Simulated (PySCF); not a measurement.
PySCF job for digallium oxide (Ga2O), SMILES [Ga][O][Ga] (connectivity only; charge and spin as stated), neutral, multiplicity 1, PBE/def2-TZVPD. Geometry: PBE0-D3(BJ)/def2-TZVP.

```python
import numpy as np
from pyscf import gto, scf, dft, lo
from pyscf.data import radii
from pyscf.prop.polarizability import rks as pol

mol = gto.M(
    atom='''
    Ga    0.00000000    0.00000000    1.80064536
    O     0.00000000    0.00000000    0.00000000
    Ga    0.00000000    0.00000000   -1.80064536
    ''',
    basis='def2-TZVPD',
    charge=0,
    spin=0,
    symmetry=True,
    symmetry_subgroup='D2h',
    max_memory=1600,
    verbose=4,
)
mf = dft.RKS(mol, xc='pbe').density_fit(auxbasis='def2-universal-jkfit')
mf.grids.level = 3
mf.conv_tol = 1e-10
mf.max_cycle = 100
mf.kernel()
mf.analyze()

# [left out here: the lines that compute and print the populations, bond orders and multipoles]
```

It prints:

```
PySCF version 2.14.0

[INPUT] verbose = 4
[INPUT] num. atoms = 3
[INPUT] num. electrons = 70
[INPUT] charge = 0
[INPUT] spin (= nelec alpha-beta = 2S) = 0
[INPUT] symmetry True subgroup D2h
[INPUT] Mole.unit = angstrom
[INPUT] Symbol           X                Y                Z      unit          X                Y                Z       unit  Magmom
[INPUT]  1 Ga     0.000000000000   0.000000000000   1.800645360000 AA    0.000000000000   0.000000000000   3.402726577869 Bohr   0.0
[INPUT]  2 O      0.000000000000   0.000000000000   0.000000000000 AA    0.000000000000   0.000000000000   0.000000000000 Bohr   0.0
[INPUT]  3 Ga     0.000000000000   0.000000000000  -1.800645360000 AA    0.000000000000   0.000000000000  -3.402726577869 Bohr   0.0

nuclear repulsion = 286.975746553103
point group symmetry = Dooh, use subgroup D2h
symmetry origin: [0. 0. 0.]
symmetry axis x: [1. 0. 0.]
symmetry axis y: [0. 1. 0.]
symmetry axis z: [0. 0. 1.]
num. orbitals of irrep Ag = 36
num. orbitals of irrep B1g = 9
num. orbitals of irrep B2g = 15
num. orbitals of irrep B3g = 15
num. orbitals of irrep Au = 7
num. orbitals of irrep B1u = 30
num. orbitals of irrep B2u = 18
num. orbitals of irrep B3u = 18
number of shells = 50
number of NR pGTOs = 267
number of NR cGTOs = 148
basis = def2-TZVPD
ecp = {}


[settings echo left out]
init E= -3923.39933258333
HOMO (B1u) = -0.229673909516808  LUMO (B3g) = -0.0731947676067275  gap/eV = 4.25801
cycle= 1 E= -3924.01654625551  delta_E= -0.617  |g|= 1.71  |ddm|= 1.62
HOMO (B1u) = -0.0827213568166254  LUMO (B2g) = -0.0693929425064832  gap/eV = 0.36268
cycle= 2 E= -3919.23773943023  delta_E= 4.78  |g|= 4.05  |ddm|= 3.32
HOMO (B1u) = -0.248936736235343  LUMO (B3g) = -0.0983544391339013  gap/eV = 4.09755
cycle= 3 E= -3923.99666030217  delta_E= -4.76  |g|= 1.38  |ddm|= 3.03
HOMO (B1u) = -0.216734929341897  LUMO (B2g) = -0.079558134934067  gap/eV = 3.73277
cycle= 4 E= -3924.34723723016  delta_E= -0.351  |g|= 0.405  |ddm|= 0.688
[...]
MO #50 (B1u #12), energy= 0.0928720889493793 occ= 0
MO #51 (Au #2), energy= 0.092872291949523 occ= 0
MO #52 (Ag #14), energy= 0.105617222541241 occ= 0
MO #53 (B2u #7), energy= 0.113737808852364 occ= 0
MO #54 (B3u #7), energy= 0.113737808852338 occ= 0
MO #55 (B1u #13), energy= 0.154254285451136 occ= 0
MO #56 (B1u #14), energy= 0.189435886071464 occ= 0
MO #57 (Ag #15), energy= 0.220046021946572 occ= 0
MO #58 (Ag #16), energy= 0.226758855646569 occ= 0
MO #59 (B2g #6), energy= 0.254631942430097 occ= 0
MO #60 (B3g #6), energy= 0.254631942430118 occ= 0
MO #61 (Ag #17), energy= 0.259283177329096 occ= 0
MO #62 (B1g #3), energy= 0.259283286285749 occ= 0
MO #63 (B1u #15), energy= 0.287471897236162 occ= 0
MO #64 (Au #3), energy= 0.287472255183116 occ= 0
MO #65 (B2g #7), energy= 0.307683194425375 occ= 0
MO #66 (B3g #7), energy= 0.307683194425393 occ= 0
MO #67 (B2u #8), energy= 0.315234543958828 occ= 0
MO #68 (B3u #8), energy= 0.31523454395883 occ= 0
MO #69 (Ag #18), energy= 0.346004361270374 occ= 0
MO #70 (B1u #16), energy= 0.382081816492279 occ= 0
MO #71 (B2u #9), energy= 0.399955778524388 occ= 0
MO #72 (B3u #9), energy= 0.399955778524252 occ= 0
MO #73 (B1g #4), energy= 0.415144821823306 occ= 0
MO #74 (Ag #19), energy= 0.415144863682713 occ= 0
MO #75 (B1u #17), energy= 0.46252325791269 occ= 0
MO #76 (B1u #18), energy= 0.559709865529687 occ= 0
MO #77 (Ag #20), energy= 0.581366315177945 occ= 0
MO #78 (B2g #8), energy= 0.661433860395804 occ= 0
MO #79 (B3g #8), energy= 0.661433860395836 occ= 0
MO #80 (B2u #10), energy= 0.673748443022327 occ= 0
MO #81 (B3u #10), energy= 0.673748443022334 occ= 0
MO #82 (Ag #21), energy= 0.686249422079698 occ= 0
MO #83 (Ag #22), energy= 0.866225891155572 occ= 0
MO #84 (B1g #5), energy= 0.866226922375512 occ= 0
MO #85 (B1u #19), energy= 0.882951761768664 occ= 0
MO #86 (Au #4), energy= 0.882952967524538 occ= 0
MO #87 (B2u #11), energy= 0.896507746566413 occ= 0
MO #88 (B3u #11), energy= 0.896507746566428 occ= 0
MO #89 (B2u #12), energy= 0.8981286125981 occ= 0
MO #90 (B3u #12), energy= 0.898128612598099 occ= 0
MO #91 (B2g #9), energy= 0.901290180364081 occ= 0
MO #92 (B3g #9), energy= 0.901290180364084 occ= 0
MO #93 (B1u #20), energy= 0.921270035398813 occ= 0
MO #94 (Au #5), energy= 0.921270067184576 occ= 0
MO #95 (Ag #23), energy= 0.947773162687255 occ= 0
MO #96 (B1u #21), energy= 0.948017232793756 occ= 0
MO #97 (B2g #10), energy= 1.00808657176069 occ= 0
MO #98 (B3g #10), energy= 1.00808657176067 occ= 0
MO #99 (B2g #11), energy= 1.04268582074433 occ= 0
MO #100 (B3g #11), energy= 1.04268582074433 occ= 0
MO #101 (Ag #24), energy= 1.05016367809485 occ= 0
MO #102 (B1g #6), energy= 1.11310131600884 occ= 0
MO #103 (Ag #25), energy= 1.11310136111954 occ= 0
MO #104 (B1u #22), energy= 1.1394585489746 occ= 0
MO #105 (B2u #13), energy= 1.26886627543167 occ= 0
MO #106 (B3u #13), energy= 1.26886627543165 occ= 0
MO #107 (B1u #23), energy= 1.35478720537169 occ= 0
MO #108 (Ag #26), energy= 1.41961501496352 occ= 0
MO #109 (Ag #27), energy= 1.68000395299043 occ= 0
MO #110 (B1g #7), energy= 1.68000555041138 occ= 0
MO #111 (Ag #28), energy= 2.03677568951392 occ= 0
MO #112 (B2g #12), energy= 2.05229174157285 occ= 0
MO #113 (B3g #12), energy= 2.05229174157284 occ= 0
MO #114 (B1u #24), energy= 2.24959802219996 occ= 0
MO #115 (B1g #8), energy= 2.28192017464304 occ= 0
MO #116 (Ag #29), energy= 2.28192063915571 occ= 0
MO #117 (Au #6), energy= 2.28904933968583 occ= 0
MO #118 (B1u #25), energy= 2.28904971589788 occ= 0
MO #119 (B2u #14), energy= 2.31309073617595 occ= 0
MO #120 (B3u #14), energy= 2.31309073617603 occ= 0
MO #121 (B2g #13), energy= 2.34399629881147 occ= 0
MO #122 (B3g #13), energy= 2.34399629881133 occ= 0
MO #123 (B2u #15), energy= 2.70496233692727 occ= 0
MO #124 (B3u #15), energy= 2.70496233692727 occ= 0
MO #125 (Ag #30), energy= 2.70999230692806 occ= 0
MO #126 (B2u #16), energy= 3.2079636382404 occ= 0
MO #127 (B3u #16), energy= 3.20796363824041 occ= 0
MO #128 (B1u #26), energy= 3.2714707043577 occ= 0
MO #129 (Ag #31), energy= 3.41817825505782 occ= 0
MO #130 (B2g #14), energy= 3.51854240095498 occ= 0
MO #131 (B3g #14), energy= 3.51854240095497 occ= 0
MO #132 (Ag #32), energy= 3.65974612319729 occ= 0
MO #133 (B1u #27), energy= 3.74954898931882 occ= 0
MO #134 (B1u #28), energy= 4.95605486222877 occ= 0
MO #135 (B2u #17), energy= 5.04097421709846 occ= 0
MO #136 (B3u #17), energy= 5.04097421709846 occ= 0
MO #137 (B1u #29), energy= 5.07459417171315 occ= 0
MO #138 (Au #7), energy= 5.07459696328265 occ= 0
MO #139 (Ag #33), energy= 5.10140652250086 occ= 0
MO #140 (B2u #18), energy= 5.25691803864159 occ= 0
MO #141 (B3u #18), energy= 5.25691803864158 occ= 0
MO #142 (B1u #30), energy= 5.71427385623984 occ= 0
MO #143 (B1g #9), energy= 6.27723671338942 occ= 0
MO #144 (Ag #34), energy= 6.2773053595953 occ= 0
MO #145 (B2g #15), energy= 6.53134663441871 occ= 0
MO #146 (B3g #15), energy= 6.5313466344187 occ= 0
MO #147 (Ag #35), energy= 7.10335469717925 occ= 0
MO #148 (Ag #36), energy= 43.4224703017008 occ= 0
 ** Mulliken pop on meta-lowdin orthogonal AOs  **
 ** Mulliken pop  **
pop of  0 Ga 1s           1.99998
pop of  0 Ga 2s           1.99961
pop of  0 Ga 3s           1.99863
pop of  0 Ga 4s           1.83395
pop of  0 Ga 5s           0.00338
pop of  0 Ga 6s           0.00104
pop of  0 Ga 7s           0.00066
pop of  0 Ga 2px          1.99995
pop of  0 Ga 2py          1.99995
pop of  0 Ga 2pz          1.99995
pop of  0 Ga 3px          1.99982
pop of  0 Ga 3py          1.99982
pop of  0 Ga 3pz          1.99983
pop of  0 Ga 4px          0.14324
pop of  0 Ga 4py          0.14324
pop of  0 Ga 4pz          0.53563
pop of  0 Ga 5px          0.00101
pop of  0 Ga 5py          0.00101
pop of  0 Ga 5pz          0.00230
pop of  0 Ga 6px          0.00006
pop of  0 Ga 6py          0.00006
pop of  0 Ga 6pz          0.00039
pop of  0 Ga 3dxy         1.99873
pop of  0 Ga 3dyz         1.99864
pop of  0 Ga 3dz^2        1.99689
pop of  0 Ga 3dxz         1.99864
pop of  0 Ga 3dx2-y2      1.99873
pop of  0 Ga 4dxy         0.00070
pop of  0 Ga 4dyz         0.00265
pop of  0 Ga 4dz^2        0.00353
pop of  0 Ga 4dxz         0.00265
pop of  0 Ga 4dx2-y2      0.00070
pop of  0 Ga 5dxy         0.00043
pop of  0 Ga 5dyz         0.00195
pop of  0 Ga 5dz^2        0.00269
pop of  0 Ga 5dxz         0.00195
pop of  0 Ga 5dx2-y2      0.00043
pop of  0 Ga 6dxy         0.00004
pop of  0 Ga 6dyz         0.00008
pop of  0 Ga 6dz^2        0.00025
pop of  0 Ga 6dxz         0.00008
pop of  0 Ga 6dx2-y2      0.00004
pop of  0 Ga 7dxy         0.00006
pop of  0 Ga 7dyz         0.00012
pop of  0 Ga 7dz^2        0.00072
pop of  0 Ga 7dxz         0.00012
pop of  0 Ga 7dx2-y2      0.00006
pop of  0 Ga 4f-3         0.00000
pop of  0 Ga 4f-2         0.00000
pop of  0 Ga 4f-1         0.00047
pop of  0 Ga 4f+0         0.00028
pop of  0 Ga 4f+1         0.00047
pop of  0 Ga 4f+2         0.00000
pop of  0 Ga 4f+3         0.00000
pop of  1 O 1s            1.99993
pop of  1 O 2s            1.68948
pop of  1 O 3s            0.00128
pop of  1 O 4s            0.00103
pop of  1 O 5s            0.00171
pop of  1 O 6s            0.00049
pop of  1 O 2px           1.69798
pop of  1 O 2py           1.69798
pop of  1 O 2pz           1.54068
pop of  1 O 3px           0.00219
pop of  1 O 3py           0.00219
pop of  1 O 3pz           0.00063
pop of  1 O 4px           0.00118
pop of  1 O 4py           0.00118
pop of  1 O 4pz           0.00232
pop of  1 O 5px           0.00212
pop of  1 O 5py           0.00212
pop of  1 O 5pz           0.00049
pop of  1 O 3dxy          0.00002
pop of  1 O 3dyz          0.00025
pop of  1 O 3dz^2         0.00165
pop of  1 O 3dxz          0.00025
pop of  1 O 3dx2-y2       0.00002
pop of  1 O 4dxy          0.00003
pop of  1 O 4dyz          0.00011
pop of  1 O 4dz^2         0.00040
pop of  1 O 4dxz          0.00011
pop of  1 O 4dx2-y2       0.00003
pop of  1 O 5dxy          0.00003
pop of  1 O 5dyz          0.00004
pop of  1 O 5dz^2         0.00009
pop of  1 O 5dxz          0.00004
pop of  1 O 5dx2-y2       0.00003
pop of  1 O 4f-3          0.00000
pop of  1 O 4f-2          0.00000
pop of  1 O 4f-1          0.00014
pop of  1 O 4f+0          0.00041
pop of  1 O 4f+1          0.00014
pop of  1 O 4f+2          0.00000
pop of  1 O 4f+3          0.00000
pop of  2 Ga 1s           1.99998
pop of  2 Ga 2s           1.99961
pop of  2 Ga 3s           1.99863
pop of  2 Ga 4s           1.83395
pop of  2 Ga 5s           0.00338
pop of  2 Ga 6s           0.00104
pop of  2 Ga 7s           0.00066
pop of  2 Ga 2px          1.99995
pop of  2 Ga 2py          1.99995
pop of  2 Ga 2pz          1.99995
pop of  2 Ga 3px          1.99982
pop of  2 Ga 3py          1.99982
pop of  2 Ga 3pz          1.99983
pop of  2 Ga 4px          0.14324
pop of  2 Ga 4py          0.14324
pop of  2 Ga 4pz          0.53563
pop of  2 Ga 5px          0.00101
pop of  2 Ga 5py          0.00101
pop of  2 Ga 5pz          0.00230
pop of  2 Ga 6px          0.00006
pop of  2 Ga 6py          0.00006
pop of  2 Ga 6pz          0.00039
pop of  2 Ga 3dxy         1.99873
pop of  2 Ga 3dyz         1.99864
pop of  2 Ga 3dz^2        1.99689
pop of  2 Ga 3dxz         1.99864
pop of  2 Ga 3dx2-y2      1.99873
pop of  2 Ga 4dxy         0.00070
pop of  2 Ga 4dyz         0.00265
pop of  2 Ga 4dz^2        0.00353
pop of  2 Ga 4dxz         0.00265
pop of  2 Ga 4dx2-y2      0.00070
pop of  2 Ga 5dxy         0.00043
pop of  2 Ga 5dyz         0.00195
pop of  2 Ga 5dz^2        0.00269
pop of  2 Ga 5dxz         0.00195
pop of  2 Ga 5dx2-y2      0.00043
pop of  2 Ga 6dxy         0.00004
pop of  2 Ga 6dyz         0.00008
pop of  2 Ga 6dz^2        0.00025
pop of  2 Ga 6dxz         0.00008
pop of  2 Ga 6dx2-y2      0.00004
pop of  2 Ga 7dxy         0.00006
pop of  2 Ga 7dyz         0.00012
pop of  2 Ga 7dz^2        0.00072
pop of  2 Ga 7dxz         0.00012
pop of  2 Ga 7dx2-y2      0.00006
pop of  2 Ga 4f-3         0.00000
pop of  2 Ga 4f-2         0.00000
pop of  2 Ga 4f-1         0.00047
pop of  2 Ga 4f+0         0.00028
pop of  2 Ga 4f+1         0.00047
pop of  2 Ga 4f+2         0.00000
pop of  2 Ga 4f+3         0.00000
 [note: PySCF takes these on meta-Lowdin orbitals]
 ** Mulliken atomic charges  **
charge of    0Ga =      0.32437
charge of    1O =     -0.64875
charge of    2Ga =      0.32437
Dipole moment(X, Y, Z, Debye):  0.00000,  0.00000,  0.00000
Mulliken charges [-0.2054  0.4107 -0.2054] spin [0. 0. 0.]
lowdin charges [ 0.4617 -0.9234  0.4617] spin [0. 0. 0.]
meta_lowdin charges [ 0.3244 -0.6487  0.3244] spin [0. 0. 0.]
IAO charges [ 0.3484 -0.6967  0.3484] spin [0. 0. 0.]
bond order Ga1-O2: Mayer 0.448, Wiberg (Lowdin) 2.151
bond order Ga1-Ga3: Mayer 0.296, Wiberg (Lowdin) 0.382
bond order O2-Ga3: Mayer 0.448, Wiberg (Lowdin) 2.151
dipole / D [ 0.  0. -0.] traceless quadrupole (Buckingham) / D A [[ 2.421   0.      0.    ]
 [ 0.      2.421   0.    ]
 [ 0.      0.     -4.8419]]
ESP charges [ 0.0003 -0.0007  0.0003]
Isotropic polarizability 80.0732407951
Polarizability anisotropy 45.2429223319
```

The calculation finished and met its thresholds.
